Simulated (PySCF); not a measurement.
## Curvature of the energy in the electron number along the 6p block, charge +1

Calculated with PySCF 2.14, in def2-SVP with the def2 core potential (60 electrons), ECP: one orbital is emptied in steps, and each cell gives the departure of E from the straight line at half an electron, in eV (from a cubic fit). The exact functional gives zero.

```csv
species,orbital,LDA,PBE,r2SCAN,PBE0,BHandHLYP,LC-wPBE,wB97X,UHF
Tl⁺,6s beta,-1.08,-1.07,-0.97,-0.77,-0.51,-0.09,-0.21,0.08
Pb⁺,6p alpha,-0.90,-0.87,-0.80,-0.63,-0.44,-0.03,-0.13,0.06
Bi⁺,6p alpha,-0.97,-0.94,-0.86,-0.68,-0.46,-0.05,-0.14,0.08
Po⁺,6p alpha,-1.04,-1.01,-0.93,-0.73,-0.48,-0.07,-0.15,0.10
At⁺,6p beta,-1.04,-1.00,-0.89,-0.72,-0.48,-0.06,-0.23,0.14
Rn⁺,6p beta,-1.10,-1.06,-0.95,-0.75,-0.49,-0.07,-0.23,0.17
```

Task: How does the mean departure depend on the functional?

Result: LDA -1.02 eV; PBE -0.99 eV; r2SCAN -0.90 eV; PBE0 -0.71 eV; BHandHLYP -0.48 eV; LC-wPBE -0.06 eV; wB97X -0.18 eV; UHF 0.11 eV. Semilocal functionals are convex (delocalisation error), Hartree-Fock is concave or straight, and exact exchange removes curvature roughly in proportion to its share, so among the functionals the range-separated hybrids usually come closest to zero.

No spin-orbit coupling is included.

Timing: 48 timed runs behind this took 0.06 to 11 s of wall time each (median 2.3 s), on one thread of various Arm Neoverse and Intel Xeon processors. The hosts were shared with other jobs, which can slow a run.
